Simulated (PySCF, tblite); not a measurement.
Compound: C6H10BBrO.
Numbering: `[O:1]=[CH:2][C@@H:3]1[CH2:4][CH2:5][CH2:6][CH2:7][B:8]1[Br:9]` (hydrogens: H10 on C2; H11 on C3; H12, H13 on C4; H14, H15 on C5; H16, H17 on C6; H18, H19 on C7)

Jobs on this species (19 atoms, 94 electrons) with PySCF (density fitting) and tblite. Hardware of each: one thread of an Arm Neoverse N1, no GPU, shared host. The host was shared with other jobs, so the times are rough.

| level and settings | work | basis functions | SCF cycles | wall time |
| --- | --- | --- | --- | --- |
| GFN2-xTB | Hessian by finite differences | – | – | – |
| PBE0/pcSseg-1 | shieldings, ring-centre shieldings, charges and field gradients, density and orbital grids written | 227 | 13 | 1.9 min |
| GFN2-xTB | L-BFGS relaxation | – | – | – |

**Question.** Fill in the missing figures.

**Answer.** 
